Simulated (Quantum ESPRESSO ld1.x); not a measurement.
All-electron atom: Cf82+ in [Ne] 3s2 3p4 (the NIST ground configuration). All-electron calculation, Dirac Kohn-Sham, PBE, spin-unpolarised, spherical densities, point nucleus; open shells are shared between the two j in proportion to 2j + 1. Program: ld1.x of Quantum ESPRESSO 7.5.

Radial electron density D(r) = 4 pi r^2 rho(r):

```
   r/bohr * D(r) (the largest magnitude, 171, reaches the edge; | marks zero)
0.0007888 |       *
0.0009712 |         *
 0.001205 |            *
 0.001496 |                *
 0.001857 |                    *
 0.002304 |                         *
 0.002837 |                               *
 0.003521 |                                    *
  0.00437 |                                          *
 0.005424 |                                              *
 0.006731 |                                                 *
 0.008288 |                                                 *
  0.01029 |                                               *
  0.01277 |                                            *
  0.01584 |                                         *
  0.01951 |                                          *
  0.02421 |                                              *
  0.03005 |                                                    *
  0.03729 |                                                      *
  0.04628 |                                                *
  0.05698 |                                    *
  0.07072 |                       *
  0.08778 |                   *
   0.1089 |                   *
   0.1352 |                 *
   0.1665 |          *
   0.2066 |   *
   0.2564 |*
   0.3182 *
    0.395 *
```

D(r) has 3 maxima, at r = 0.00765, 0.0361, 0.111 bohr, and minima at 0.0172, 0.0906 bohr, inside which lie 2.15, 10.70 electrons.

Run time: the run behind this took 1.3 s of wall time on one thread (processor not recorded).
